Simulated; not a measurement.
## Molecular dynamics of BClFH2N

input.yaml

```yaml
crystal:
  periodic: [false, false, false]
  atoms:
    - { symbol: B, position_ang: [0.012244, -0.011467, 0.069963] }
    - { symbol: "N", position_ang: [0.01423, 0.001046, 1.470759] }
    - { symbol: H, position_ang: [-0.841616, -0.071452, 2.01586] }
    - { symbol: H, position_ang: [0.864933, 0.083134, 2.018781] }
    - { symbol: Cl, position_ang: [1.547927, 0.120258, -0.83187] }
    - { symbol: F, position_ang: [-1.130018, -0.121519, -0.623492] }
basis:
  gaussian: { orbitals: "6-31G*" }
hamiltonian:
  xc: pbe
  dispersion: d4
md:
  timestep: 1.0
  n_steps: 150
  ensemble: nvt_nose_hoover
  temperature: 1000.0
  initial_velocities: maxwell_boltzmann
  seed: 980263
  nose_hoover: { tau: 100.0, chain_length: 1 }
```

Launched with:

```bash
$ dft run input.yaml --threads 1 --pin off --max-ram 2048MiB --backend cpu --events-out ev --progress --plain --runs-dir out
```

It starts from a relaxed structure.

Output, in part (step lines, the closing report, with atoms numbered from 0):

```
md step     0: t =     0.00 fs  T =  1000.0 K  F+E_penalty+E_count = -17431.27609874 eV  E_kin = 0.517040 eV  conserved = -17430.75905874 eV  (25 SCF iters)
[... lines left out ...]
Total energy: -17430.83746087 eV, -640.5714616409 hartree
Atom 0 at    -0.036100    -0.111549     0.049447 Å, force     3.878213     0.917303    -0.684070 eV/Å
Atom 1 at    -0.008511     0.001418     1.396058 Å, force     0.291658    -0.164322     1.736507 eV/Å
Atom 2 at    -0.925338     0.220941     1.774319 Å, force     0.241012    -0.148555     0.951467 eV/Å
Atom 3 at     0.860132     0.021251     1.935284 Å, force    -0.640200     0.213999     0.201497 eV/Å
Atom 4 at     1.586649     0.138092    -0.824552 Å, force    -0.891576    -0.522510     0.098194 eV/Å
Atom 5 at    -1.153301    -0.110355    -0.553153 Å, force    -2.879108    -0.295915    -2.303595 eV/Å
Dipole moment:    -0.248331     0.011388     0.592045 e Å
```

The steps, from the saved trajectory:

```
time (fs)  T (K)  potential energy less start (eV)  conserved less start (meV/atom)
        0   1000                             0.000                             0.00
        5    476                             0.274                             0.53
       10    430                             0.297                             0.39
       15    539                             0.242                             0.21
       20    237                             0.403                             0.76
       25    486                             0.275                             0.68
       30    709                             0.165                             0.61
       35    362                             0.352                             1.11
       40    643                             0.208                             0.70
       45    491                             0.295                             0.83
       50    256                             0.422                             1.10
       55    857                             0.115                             0.43
       60    570                             0.277                             0.76
       65    378                             0.383                             0.80
       70    733                             0.206                             0.33
       75    253                             0.467                             0.82
       80    520                             0.332                             0.64
       85    965                             0.117                             0.28
       90    512                             0.370                             0.85
       95    753                             0.257                             0.67
      100    743                             0.282                             0.71
      105    195                             0.580                             1.45
      110    765                             0.294                             0.99
      115    723                             0.341                             1.25
      120    430                             0.510                             1.68
      125    913                             0.276                             0.98
      130    607                             0.458                             1.06
      135    453                             0.552                             1.27
      140   1182                             0.194                             0.33
      145    960                             0.346                             0.62
      150    823                             0.439                             0.67
```

The run went to its last step. The conserved energy stayed within 2.1 meV per atom of its start (net change 0.67 meV per atom), so the integration is sound. The mean temperature of the second half is 32 % below the set value. A run of 0.15 ps of so small a system gives no equilibrium averages.

The same pairs are bonded in the first frame and the last. Pairs count as bonded within 1.25 times the sum of covalent radii (0.12 Å more for H–H).

Last frame:

```xyz
6
Properties=species:S:1:pos:R:3
B -0.036 -0.112 0.049
N -0.009 0.001 1.396
H -0.925 0.221 1.774
H 0.860 0.021 1.935
Cl 1.587 0.138 -0.825
F -1.153 -0.110 -0.553
```

The run took 3.7 min on 1 thread of Arm Neoverse V1, with other jobs on the host, peak memory 0.11 GiB.
